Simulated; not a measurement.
Consider the substitution at a C–S bond: `C#C[S][GaH][F]` + `C=CC(=O)O` → `C#COC(=O)C=C` + `[F][GaH][SH]`.

Gas-phase electronic energies from the program, PBE0-D4/def2-TZVP geometries. CBS: MP2 limit from def2 TZ/QZ plus the TZ coupled-cluster correction, frozen cores. Functionals use def2-TZVPP. B3LYP here is the variant with VWN-RPA as its local correlation; programs differ in this. For Ga outer-core shells are correlated without core-valence functions, which leaves a few kJ/mol of doubt a bond. Scalar relativity is left out up to krypton. One conformer a species, not always the lowest.

```json
{"level": "PBE-D4", "ΔE (kJ/mol)": "68.0", "difference from CCSD(T)/CBS": "-4.1"}
{"level": "r2SCAN-D4", "ΔE (kJ/mol)": "68.6", "difference from CCSD(T)/CBS": "-3.5"}
{"level": "PBE0-D4", "ΔE (kJ/mol)": "69.2", "difference from CCSD(T)/CBS": "-2.9"}
{"level": "B3LYP-D4", "ΔE (kJ/mol)": "67.1", "difference from CCSD(T)/CBS": "-5.0"}
{"level": "ωB97X-V", "ΔE (kJ/mol)": "64.9", "difference from CCSD(T)/CBS": "-7.2"}
{"level": "ωB97M-V", "ΔE (kJ/mol)": "66.9", "difference from CCSD(T)/CBS": "-5.2"}
{"level": "B2PLYP", "ΔE (kJ/mol)": "69.0", "difference from CCSD(T)/CBS": "-3.1"}
{"level": "PBE", "ΔE (kJ/mol)": "66.7", "difference from CCSD(T)/CBS": "-5.4"}
{"level": "r2SCAN", "ΔE (kJ/mol)": "68.6", "difference from CCSD(T)/CBS": "-3.5"}
{"level": "PBE0", "ΔE (kJ/mol)": "68.1", "difference from CCSD(T)/CBS": "-4.0"}
{"level": "B3LYP", "ΔE (kJ/mol)": "64.6", "difference from CCSD(T)/CBS": "-7.5"}
{"level": "HF/def2-TZVPP", "ΔE (kJ/mol)": "63.5", "difference from CCSD(T)/CBS": "-8.6"}
{"level": "MP2/def2-TZVPP", "ΔE (kJ/mol)": "77.0", "difference from CCSD(T)/CBS": "4.9"}
{"level": "SCS-MP2/def2-TZVPP", "ΔE (kJ/mol)": "73.5", "difference from CCSD(T)/CBS": "1.4"}
{"level": "CCSD/def2-TZVPP", "ΔE (kJ/mol)": "68.5", "difference from CCSD(T)/CBS": "-3.6"}
{"level": "CCSD(T)/def2-TZVPP", "ΔE (kJ/mol)": "69.5", "difference from CCSD(T)/CBS": "-2.6"}
{"level": "HF/def2-QZVPP", "ΔE (kJ/mol)": "63.2", "difference from CCSD(T)/CBS": "-8.9"}
{"level": "MP2/def2-QZVPP", "ΔE (kJ/mol)": "78.4", "difference from CCSD(T)/CBS": "6.3"}
{"level": "SCS-MP2/def2-QZVPP", "ΔE (kJ/mol)": "74.9", "difference from CCSD(T)/CBS": "2.8"}
{"level": "HF/CBS(def2)", "ΔE (kJ/mol)": "63.2", "difference from CCSD(T)/CBS": "-8.9"}
{"level": "MP2/CBS(def2)", "ΔE (kJ/mol)": "79.7", "difference from CCSD(T)/CBS": "7.6"}
{"level": "CCSD/CBS(def2)", "ΔE (kJ/mol)": "71.1", "difference from CCSD(T)/CBS": "-1.0"}
{"level": "CCSD(T)/CBS", "ΔE (kJ/mol)": "72.1", "difference from CCSD(T)/CBS": "0"}
```

Largest T1 diagnostic among the species: 0.015.

In def2-TZVPP, CCSD(T) changes the Hartree–Fock value by +6.0 kJ/mol (the triples alone add +1.0 kJ/mol) and MP2 changes it by +13.5 kJ/mol.

CCSD(T)/CBS has its own doubt, a few kJ/mol and more with outer-core shells, so smaller differences from it don't rank the levels.

Wall times of runs on species here (5 to 11 atoms): PBE-D4/def2-TZVPP single point (4 runs), 0.65 to 3 s each on 2 to 4 threads; B3LYP-D4/def2-TZVPP single point (4 runs), 1 to 4.1 s each on 2 to 4 threads; wB97X-V/def2-TZVPP single point (4 runs), 1.6 to 8 s each on 2 to 4 threads; MP2/def2-QZVPP single point (3 runs), 6 to 22 s each on 4 threads; PBE0-D4/def2-TZVP relaxation (4 runs), 5.5 to 28 s each on 2 to 4 threads; PBE0-D4/def2-TZVP vibrational analysis (3 runs), 27 s to 1.8 min each on 2 to 4 threads. They ran on various AMD EPYC, Arm Neoverse and Intel Xeon processors (where recorded). Some hosts were shared with other jobs. The program was a development build.
